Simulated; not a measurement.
Values are calculated unless marked as measured or tabulated.
All-electron atom: neutral francium in [Rn] 6d1 (not the ground configuration). Code: a radial shooting solver on a logarithmic mesh with Libxc functionals. Model: Dirac Kohn-Sham, PBE, spin-unpolarised, spherical densities, finite nucleus; open shells are shared between the two j in proportion to 2j + 1; Fermi nuclear charge, rms radius 5.6951 fm.

Unscreened Slater integrals over Kohn-Sham orbitals (eV). Large and small components are both included.

integral           value
F0(6d5/2,6d5/2)   3.4069
F2(6d5/2,6d5/2)   1.5333
F4(6d5/2,6d5/2)  0.94689
F0(6d5/2,6d3/2)   3.5644
F2(6d5/2,6d3/2)   1.5963
G2(6d5/2,6d3/2)   1.5928
G4(6d5/2,6d3/2)  0.98342
F0(6d5/2,6p3/2)   4.7485
F2(6d5/2,6p3/2)   1.3830
G1(6d5/2,6p3/2)   1.1764
G3(6d5/2,6p3/2)  0.71273
F0(6d5/2,6p1/2)   4.8040
G3(6d5/2,6p1/2)  0.52024
F0(6d3/2,6d3/2)   3.7452
F2(6d3/2,6d3/2)   1.6834
F0(6d3/2,6p3/2)   5.1742
F2(6d3/2,6p3/2)   1.6627
G1(6d3/2,6p3/2)   1.5293
G3(6d3/2,6p3/2)  0.92484
F0(6d3/2,6p1/2)   5.2484
G1(6d3/2,6p1/2)   1.1275
F0(6p3/2,6p3/2)   10.461
F2(6p3/2,6p3/2)   5.6580
F0(6p3/2,6p1/2)   11.110
G2(6p3/2,6p1/2)   5.7560
F0(6p1/2,6p1/2)   11.941

Timing: the run behind this needed 0.25 s on one thread (processor not recorded).
